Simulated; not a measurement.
Results of a calculation; reference values are marked as such.
All-electron atom: Am in [Rn] 5f7 7s2 (the NIST ground configuration).

Code: a radial shooting solver on a logarithmic mesh with Libxc functionals. Model: scalar-relativistic Kohn-Sham, PBEsol, spin-polarised, spherical densities, finite nucleus; open shells are filled with parallel spins first (spin-orbit coupling, left out, can overturn this in heavy ions); Fermi nuclear charge, rms radius 5.9048 fm.

Energy parts (Ry):
| part | energy |
|---|---|
| total | -60718.1726 |
| kinetic | 72287.3529 |
| electron-nucleus | -154537.0723 |
| Hartree | 22518.1219 |
| exchange-correlation | -986.5751 |

Orbitals (lengths in bohr, moments of r in powers of bohr; <r^-3> diverges for s and p1/2; r(90%) holds 90 % of the orbital's charge):
| orbital | occ. | eigenvalue (Ry) | <r^4> | r(90%) | <r^-3> | <r> |
|---|---|---|---|---|---|---|
| 1s down | 1 | -9213.732 | 1.651e-07 | 0.0242 | - | 0.01302 |
| 1s up | 1 | -9213.732 | 1.651e-07 | 0.0242 | - | 0.01302 |
| 2s up | 1 | -1744.289 | 0.00002224 | 0.0854 | - | 0.05461 |
| 2s down | 1 | -1744.287 | 0.00002224 | 0.0854 | - | 0.05461 |
| 2p up | 3 | -1433.656 | 0.00002090 | 0.0840 | 54480 | 0.05132 |
| 2p down | 3 | -1433.654 | 0.00002089 | 0.0840 | 54480 | 0.05132 |
| 3s up | 1 | -444.8972 | 0.0007829 | 0.207 | - | 0.1410 |
| 3s down | 1 | -444.8452 | 0.0007828 | 0.207 | - | 0.1410 |
| 3p up | 3 | -359.2917 | 0.0009556 | 0.218 | 13380 | 0.1459 |
| 3p down | 3 | -359.2373 | 0.0009555 | 0.218 | 13380 | 0.1459 |
| 3d up | 5 | -288.3580 | 0.0007408 | 0.206 | 1444 | 0.1329 |
| 3d down | 5 | -288.3150 | 0.0007406 | 0.206 | 1444 | 0.1329 |
| 4s up | 1 | -115.3497 | 0.01556 | 0.435 | - | 0.3042 |
| 4s down | 1 | -115.3142 | 0.01556 | 0.435 | - | 0.3042 |
| 4p up | 3 | -87.40256 | 0.02193 | 0.475 | 3580 | 0.3289 |
| 4p down | 3 | -87.37188 | 0.02192 | 0.475 | 3579 | 0.3289 |
| 4d up | 5 | -60.45747 | 0.02728 | 0.503 | 354.3 | 0.3406 |
| 4d down | 5 | -60.42361 | 0.02724 | 0.503 | 354.3 | 0.3406 |
| 4f up | 7 | -32.36172 | 0.02983 | 0.515 | 80.31 | 0.3339 |
| 4f down | 7 | -32.31006 | 0.02971 | 0.515 | 80.31 | 0.3338 |
| 5s up | 1 | -25.92231 | 0.2700 | 0.884 | - | 0.6270 |
| 5s down | 1 | -25.75302 | 0.2672 | 0.882 | - | 0.6254 |
| 5p up | 3 | -17.15211 | 0.4501 | 1.01 | 876.2 | 0.7077 |
| 5p down | 3 | -16.93209 | 0.4445 | 1.00 | 885.1 | 0.7054 |
| 5d up | 5 | -8.24091 | 0.9058 | 1.20 | 71.34 | 0.8260 |
| 5d down | 5 | -7.97223 | 0.8970 | 1.20 | 72.27 | 0.8230 |
| 6s up | 1 | -3.81863 | 6.584 | 1.97 | - | 1.382 |
| 6s down | 1 | -3.54680 | 6.935 | 1.99 | - | 1.397 |
| 6p up | 3 | -1.75257 | 17.52 | 2.51 | 135.6 | 1.733 |
| 6p down | 3 | -1.54875 | 19.76 | 2.59 | 126.4 | 1.775 |
| 7s up | 1 | -0.29898 | 518.5 | 5.89 | - | 3.994 |
| 5f up | 7 | -0.27312 | 13.77 | 2.19 | 7.254 | 1.337 |
| 7s down | 1 | -0.26577 | 642.3 | 6.21 | - | 4.205 |
| 5f down | 0 | -0.01158 | 76.07 | 2.61 | 6.652 | 1.522 |

The highest occupied level is 7s down at -3.616 eV. The spin density at the nucleus is 5.11 e/bohr^3 (1s 0.10, 2s -2.79, 3s -17.79, 4s 15.82, 5s -72.28, 6s 56.48, 7s 25.56). The density falls to 0.001 e/bohr^3 at r = 5.19 bohr. The electron density at the nucleus is 8.74e+06 e/bohr^3 (large components only).

The run behind this took 0.33 s (wall time) on one thread (processor not recorded).
